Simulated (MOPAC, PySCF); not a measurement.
CH5InS2, SMILES `[CH3][In]([SH])[SH]` (S–In–S–H torsion 180°, S–In–S–H torsion 0°), neutral singlet in the gas phase. 

Cartesian coordinates (Å):
SMILES: [SH][In]([SH])[CH3]
```xyz
9

C      1.6383     0.3477    -0.4126
In    -0.4005    -0.2930    -0.4570
S     -2.2759     1.1617    -0.1663
S     -1.0449    -2.5653    -0.7996
H      1.8747     0.7327     0.5799
H      2.2985    -0.4870    -0.6441
H      1.7861     1.1435    -1.1431
H     -1.5172     2.2599    -0.0136
H     -2.3592    -2.3002    -0.7181
```
Charge 0, multiplicity 1.

All levels are single points at this geometry (PBE0-D4/def2-TZVP); Pople sets use spherical d functions. Orbital energies aren't observables, and empty levels follow the basis.

| level | HOMO (eV) | LUMO (eV) | gap (eV) | dipole (D) | vertical IE, Delta-SCF (eV) |
|---|---|---|---|---|---|
| B3LYP-D3(BJ)/def2-TZVP in PySCF | -6.97 | -1.27 | 5.70 | 2.39 | 9.01 |
| PBE0-D4/def2-TZVP in PySCF | -7.23 | -1.03 | 6.20 | 2.45 | 9.09 |
| B3LYP/6-31G* (LANL2DZ on In) in PySCF | -6.94 | -1.20 | 5.74 | 2.79 | 9.07 |
| BP86/6-31G* (LANL2DZ on In) in PySCF | -6.12 | -1.79 | 4.33 | 2.74 | – |
| AM1 in MOPAC | -9.53 | -1.89 | 7.64 | 1.56 | – |
| PM3 in MOPAC | -9.95 | -2.73 | 7.22 | 1.55 | – |
